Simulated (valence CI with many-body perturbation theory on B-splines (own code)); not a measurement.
Values are calculated unless marked as measured or tabulated.
## Ladder of approximations for Th LVII

Level of theory: valence CI with perturbative core correlation (CI+MBPT): six valence electrons over a frozen Dirac-Fock core [Ar] 3d10, radial functions for each j: 9 s, 9 p, 8 d, 6 f, 3 g, 1 h, with the one-electron correlation potential Σ1 (screened to all orders), the two-electron term Σ2, the three-electron term Σ3, Breit, model QED; selected single and double excitations, second order for the rest, scaled by the run's own slope (own B-spline code, finite nucleus).

No measured spectrum was set against this ion. As an estimate, large intervals hold to a few tenths of a per cent, small ones and those within an open d or f shell to about a per cent. Among the levels kept, up to 620 cm⁻¹ of a level comes from second order outside the variational space, and about a tenth of that is noise between levels of different J, which matters for small intervals.

Each rung adds one term. CI alone is the Dirac-Coulomb CI over the frozen core; QED comes last and gives the full result, which names the levels. Energies are above (4s^2 4p1/2^2 4p3/2^2) J=2 on the same rung, in × 10³ cm⁻¹.

Levels are named by their leading jj configuration (3d3/2^4 stands for four electrons in 3d with j = 3/2), which in mixed levels can hold well under half, so a name can repeat and another be missing. Letters in brackets count levels of one name in rising energy.

```
                             Level  CI alone     Σ1     Σ2     Σ3   Breit     QED    Full
        (4s^2 4p1/2^2 4p3/2^2) J=0     95.92  +0.01  -0.93  -0.36   +0.75   -0.06   95.33
    (4s^2 4p1/2^2 4p3/2 4d3/2) J=2    1723.5  -2.65  -2.23  +0.48   -3.74   -5.17  1710.2
    (4s^2 4p1/2^2 4p3/2 4d3/2) J=0    1754.9  -2.64  -2.49  +0.47   -2.63   -5.20  1742.4
    (4s^2 4p1/2^2 4p3/2 4d3/2) J=1    1764.4  -2.62  -3.13  +0.39   -3.57   -5.22  1750.2
    (4s^2 4p1/2^2 4p3/2 4d3/2) J=3    1768.8  -2.62  -2.50  +0.30   -4.63   -5.14  1754.2
          (4s^2 4p1/2 4p3/2^3) J=1    2183.5  +3.58  +3.69  +0.11  -23.11   +1.34  2169.1
    (4s^2 4p1/2^2 4p3/2 4d5/2) J=4    2199.3  -1.25  -2.64  +0.52  -12.79   -4.05  2179.1
          (4s^2 4p1/2 4p3/2^3) J=2    2231.0  +3.58  +2.97  -0.07  -23.75   +1.37  2215.1
    (4s^2 4p1/2^2 4p3/2 4d5/2) J=2    2243.5  -1.22  -4.64  +0.43  -12.14   -4.21  2221.8
    (4s^2 4p1/2^2 4p3/2 4d5/2) J=3    2358.5  -1.25  -9.08  -0.18  -12.50   -4.10  2331.4
    (4s^2 4p1/2^2 4p3/2 4d5/2) J=1    2398.8  -1.22  -7.65  -0.41  -11.31   -4.11  2374.1
          (4s 4p1/2^2 4p3/2^3) J=2    3387.3  +2.14  +0.45  +0.66   -7.32  -19.11  3364.1
        (4s^2 4p1/2^2 4d3/2^2) J=2    3481.4  -5.27  -4.95  +0.88   -7.43  -10.38  3454.2
          (4s 4p1/2^2 4p3/2^3) J=1    3524.7  +2.09  -2.93  +0.46   -8.22  -18.09  3498.0
        (4s^2 4p1/2^2 4d3/2^2) J=0    3580.9  -5.23  -6.09  +0.47   -6.21  -10.37  3553.4
(4s^2 4p1/2 4p3/2^2 4d3/2) J=2 [a]    3858.2  +0.93  +1.49  +0.88  -27.38   -3.73  3830.4
(4s^2 4p1/2 4p3/2^2 4d3/2) J=1 [a]    3859.4  +0.96  +1.24  +0.87  -26.91   -4.11  3831.4
    (4s^2 4p1/2 4p3/2^2 4d3/2) J=0    3866.2  +0.94  +1.43  +0.89  -27.39   -3.86  3838.3
(4s^2 4p1/2 4p3/2^2 4d3/2) J=3 [a]    3901.8  +0.95  +1.05  +0.69  -28.56   -3.71  3872.2
```

The middle columns are the shifts that each term adds.

(1) How does the ionisation energy move along the ladder, and which term matters most?

## Answers

(1) CI alone 3526.3, + Σ1 3527.9, + Σ2 3528.6, + Σ3 3528.0, + Breit 3524.9, + QED 3524.5 eV. The largest step is Breit, -3.1 eV. NIST lists 3522 ± 5 eV (theoretical).

The run behind this took 15 min (wall time) on one thread of Intel Xeon at 2.3 GHz. The host was shared with other jobs, which can slow a run.
